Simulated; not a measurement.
Reactions of C₂H₇AlGe (`C=[C]([AlH2])[GeH3]`).

Calculated with an electronic-structure code (gas phase, PBE0-D4/def2-TZVP geometries, no zero-point term in ΔE). CBS: MP2 limit from def2 TZ/QZ plus the TZ coupled-cluster correction, frozen cores. This one scheme is used for every species. For Ge outer-core shells are correlated without core-valence functions, which leaves a few kJ/mol of doubt a bond. Scalar relativity is left out up to krypton. Each species was taken in one conformer, which may not be the lowest. Close contacts that the SMILES don't draw, and that count in the energies: Al···F 2.00 Å in `FC[S][AlH2]`.

Problem. Order these by ΔE at CCSD(T)/CBS, lowest first. (Best estimate.)
A. `C=[C]([AlH2])[GeH3]` + `OCS` → `OC[S][GeH3]` + `C=[CH][AlH2]`
B. `C=[C]([AlH2])[GeH3]` + `BCl` → `[AlH2][BH]Cl` + `C=[CH][GeH3]`
C. `C=[C]([AlH2])[GeH3]` + ethanol → `CC[O][GeH3]` + `C=[CH][AlH2]`
D. `C=[C]([AlH2])[GeH3]` + `O=C[SiH](O)CF` → `O[SiH]([AlH2])CF` + `C=[C]([GeH3])C=O`
E. `C=[C]([AlH2])[GeH3]` + `CCN[SiH2]Cl` → `CC[N]([GeH3])[SiH2]Cl` + `C=[CH][AlH2]`
F. `C=[C]([AlH2])[GeH3]` + `OPO` → `O[P](O)[GeH3]` + `C=[CH][AlH2]`
G. `C=[C]([AlH2])[GeH3]` + `FCS` → `FC[S][AlH2]` + `C=[CH][GeH3]`
H. `C=[C]([AlH2])[GeH3]` + `C=C(N)[SiH3]` → `C=C([SiH3])[NH][AlH2]` + `C=[CH][GeH3]`

Solution. G (-1.14 eV), H (-0.91 eV), A (-0.57 eV), C (-0.29 eV), E (-0.16 eV), F (-0.08 eV), D (+0.04 eV), B (+0.46 eV).

Largest T1 diagnostic: 0.014, for `C=[C]([GeH3])C=O`.

Wall times of runs on species here: PBE0-D4/def2-TZVP vibrational analysis (14 runs), 3.1 s to 3 min each. They ran on 2 to 4 threads of various AMD EPYC, Arm Neoverse and Intel Xeon processors (where recorded), plus one NVIDIA H100 GPU for one of the runs. Some shared hosts and GPUs; development build.
